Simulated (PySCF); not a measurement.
Ligands exchanged one at a time, In F-N(CH3)2. All species are isolated molecules in the gas phase. One relaxed conformer stands for each flexible species; it need not be the lowest. Strings in code marks are SMILES.

The HOMO–LUMO gap from two functionals at the same geometries (CAM-B3LYP-D3(BJ)/def2-SVP), both in PySCF: PBE-D3(BJ)/def2-TZVP and CAM-B3LYP-D3(BJ)/def2-TZVP. 

| species | PBE-D3(BJ)/def2-TZVP (eV) | CAM-B3LYP-D3(BJ)/def2-TZVP (eV) |
|---|---|---|
| 0 of 3 F replaced by N(CH3)2 (`[F][In]([F])[F]`) | 4.74 | 10.14 |
| 1 of 3 F replaced by N(CH3)2 (`[N]([In]([F])[F])(C)C` (C–N–In–F torsion 180°)) | 2.34 | 6.89 |
| 2 of 3 F replaced by N(CH3)2 | 2.55 | 7.10 |
| 3 of 3 F replaced by N(CH3)2 | 2.82 | 7.40 |

Over these rows, drawn at random from the members with no instability flagged (it was tested for open shells, ions and some series alone), PBE minus CAM-B3LYP-D3(BJ): mean -4.77 eV, from -5.40 eV to -4.55 eV.
